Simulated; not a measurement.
Program: an electronic-structure code.

input.yaml

```yaml
crystal:
  periodic: [false, false, false]
  atoms:
    - { symbol: Ta, position_ang: [-0.128235, -0.107742, 0.00454] }
    - { symbol: Cl, position_ang: [2.200107, 0.023611, -0.183735] }
    - { symbol: Cl, position_ang: [-0.150736, 0.083807, 2.516478] }
    - { symbol: O, position_ang: [-0.355452, -0.115341, -1.888976] }
    - { symbol: H, position_ang: [-0.331988, -0.758532, -2.632706] }
    - { symbol: O, position_ang: [-0.745062, 1.620317, -0.007614] }
    - { symbol: H, position_ang: [-1.196524, 2.309659, -0.539228] }
    - { symbol: O, position_ang: [-1.173805, -1.69417, 0.211814] }
    - { symbol: H, position_ang: [-1.508754, -2.103267, 0.973077] }
basis:
  gaussian: { orbitals: def2-SVP }
hamiltonian:
  xc: hf
md:
  timestep: 0.5
  n_steps: 25
  ensemble: nve
  temperature: 1000.0
  initial_velocities: maxwell_boltzmann
  seed: 401496
  friction: 0.02
  temperature_schedule: [{ n_steps: 10, end_temperature: 100.0 }]
```

Command:

```bash
$ dft run input.yaml --threads 4 --pin off --max-ram 5120MiB --backend cpu --events-out ev --progress --plain --runs-dir out
```

Problem. What happens when this is run?

Solution. The program refused the input.

```
Error: invalid value for `md.friction`: only applies to ensemble: nvt_langevin or npt_langevin — drop it or switch ensemble
```

The run behind this (9 atoms in its input) lasted 0.02 s of wall time on 4 threads of Intel Xeon 6975P-C (Granite Rapids). The host was shared with other jobs. The program was a development build.
